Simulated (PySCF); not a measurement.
B(H)2(F)(NH3) (BFH5N), SMILES BF.N (of its parts, which are bonded in the computed structure), neutral, multiplicity 1. Geometry: B3LYP-D3(BJ)/def2-TZVP.

Calculation: B3LYP-D3(BJ)/def2-TZVP (PySCF).

Harmonic wavenumbers (cm⁻¹): 185, 323, 578, 637, 803, 1000, 1023, 1064, 1196, 1259, 1316, 1649, 1663, 2439, 2473, 3439, 3540, 3556. Rotational constants (GHz): 31.70, 8.585, 7.448; symmetry number 1.

Q: Work out the zero-point energy and the ideal-gas rigid-rotor harmonic-oscillator thermochemistry at 298.15 K and 1 atm.

A: ZPE = ½ Σ hcν = ½ × 28144 cm⁻¹ = 40.23 kcal/mol. H − E(el) = 43.55 kcal/mol. Entropy in cal/(mol K): translation 37.58, rotation 22.59, vibration 5.03, total 65.20. G − E(el) = 24.12 kcal/mol. Cp = 15.77 cal/(mol K).
